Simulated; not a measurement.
Reactions of C3H4F2 (`FC=CCF`).

Computed with an electronic-structure code on PBE0-D4/def2-TZVP structures; ΔE is electronic, products minus reactants. CCSD(T)/CBS adds triple-zeta CCSD(T) − MP2 to the extrapolated MP2 energy (def2 sets, frozen cores). This one scheme is used for every species. Double bonds are as drawn, so ΔE can hold a change between cis and trans. For Br outer-core shells are correlated without core-valence functions, which leaves a few kJ/mol of doubt a bond. Scalar relativity is left out up to krypton. Each species was taken in one conformer, which may not be the lowest.

Question: Order these by ΔE at CCSD(T)/CBS, lowest first. (Estimate.)
A. `F/C=C\CF` + `OB[SiH3]` → `FCOB[SiH3]` + `C=CF`
B. `F/C=C\CF` + CH₄ → `C/C=C\F` + fluoromethane
C. `F/C=C\CF` + H₂ → `C=CCF` + H–F
D. `F/C=C\CF` + HBr → `F/C=C/Br` + fluoromethane

Answer: C (-1.05 eV), B (+0.12 eV), A (+0.30 eV), D (+0.41 eV).

Largest T1 diagnostic: 0.014, for `OB[SiH3]`.

Wall-clock times of runs on species here: PBE0-D4/def2-TZVP vibrational analysis (11 runs), 0.15 s to 3.1 min each. They ran on 2 to 4 threads of various AMD EPYC and Arm Neoverse processors (where recorded). Some shared hosts; development build.
